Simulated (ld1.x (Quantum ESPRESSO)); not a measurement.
# An all-electron radial function and its pseudo partner (uranium)

Columns: radius, all-electron u(r) and pseudo u(r) of the 5f shell (level -4.71 eV) of uranium in the configuration [Xe] 4f14 5d10 6s2 5f3 6p6 6d1 7s1 7p1; PBE, scalar-relativistic, TM scheme, ld1.x (Quantum ESPRESSO) 7.5.

```csv
r (bohr),all-electron,pseudo
0.160,0.3324,-0.0083
0.320,0.3222,-0.1018
0.480,-0.1239,-0.3337
0.640,-0.5257,-0.5974
0.800,-0.7619,-0.7771
0.960,-0.8587,-0.8594
1.120,-0.8683,-0.8683
1.280,-0.8308,-0.8308
1.440,-0.7707,-0.7707
1.600,-0.7017,-0.7017
1.760,-0.6313,-0.6313
1.920,-0.5637,-0.5637
2.080,-0.5010,-0.5010
2.240,-0.4441,-0.4441
2.400,-0.3931,-0.3931
2.560,-0.3478,-0.3478
2.720,-0.3079,-0.3079
2.880,-0.2728,-0.2728
3.040,-0.2420,-0.2420
3.200,-0.2150,-0.2150
3.360,-0.1913,-0.1913
3.520,-0.1704,-0.1704
3.680,-0.1521,-0.1521
3.840,-0.1360,-0.1360
4.000,-0.1217,-0.1217
4.160,-0.1090,-0.1090
```

Q: How many radial nodes do the two functions have?

A: The all-electron 5f function has n − l − 1 = 1; the pseudo-wave has 0, since the states of the same l below it are removed with the core.

Q: At about which radius was the pseudo-wave matched?

A: 1.10 bohr, where the columns begin to agree (steps of 0.16 bohr).

Q: Is the pseudo-wave norm-conserving?

A: Yes: the TM scheme keeps the norm inside the radius equal to the all-electron one, which fixes the energy derivative of the logarithmic derivative at the level.

Timing: the run behind this took 2.5 s on one thread (processor not recorded).
